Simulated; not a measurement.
## Ligand exchange: C2H2BF + C3H10Si → C2H3B + C3H9FSi

Species: C2H2BF `C#CBF`, singlet; C3H10Si `CC[SiH2]C`, singlet; C2H3B `BC#C`, singlet; C3H9FSi `CC[SiH](C)F`, singlet. The partners trade F for H: B–F and Si–H bonds give way to B–H and Si–F.

Shapes, held fixed at every level: PBE0-D4/def2-TZVP. Flexible molecules stand in one conformer, not always the lowest. Programs: an electronic-structure code. Electronic energies: no zero-point or thermal term.

Task: Estimate ΔE of this reaction.

Result: The highest level, CCSD(T)/CBS estimate, gives ΔE = -7.8 kJ/mol; the levels span -11.1 to +12.4. They disagree on the sign: 1 of 8 are positive. The column of differences is taken from that level and isn't an error. No measured value is set beside it here. The CBS estimate extrapolates MP2 from def2-TZVPP and def2-QZVPP and adds CCSD(T) − MP2 in the triple-zeta set, cores frozen.

| level | kind | ΔE (kJ/mol) | less CCSD(T)/CBS estimate |
| --- | --- | --- | --- |
| HF/def2-SVP | Hartree–Fock | +12.4 | +20.2 |
| HF/def2-TZVPP | Hartree–Fock | -11.1 | -3.3 |
| r2SCAN-D4/def2-TZVPP | meta-GGA | -6.9 | +0.9 |
| B3LYP-D4/def2-TZVPP | global hybrid | -6.2 | +1.6 |
| wB97M-V/def2-TZVPP | range-separated hybrid | -5.9 | +1.9 |
| wB97X-V/def2-TZVPP | range-separated hybrid | -5.9 | +1.9 |
| MP2/def2-TZVPP | perturbation theory | -4.9 | +2.9 |
| CCSD(T)/CBS estimate | coupled cluster or CI | -7.8 | 0.0 |

Timing: 27 of the runs behind this (inputs of 6 to 14 atoms) took 0.85 s to 1.9 min of wall time each (median 3.2 s), on 2 to 4 threads of AMD EPYC 9R45 or Intel Xeon Platinum 8488C (where recorded). Of these: CCSD(T)/def2-SVP single point (4 runs), 0.85 to 2.6 s each; PBE0-D4/def2-TZVP vibrational analysis (3 runs), 37 s to 1.9 min each. Each time covers all that its run computed. Some hosts were shared, and the program was a development build.
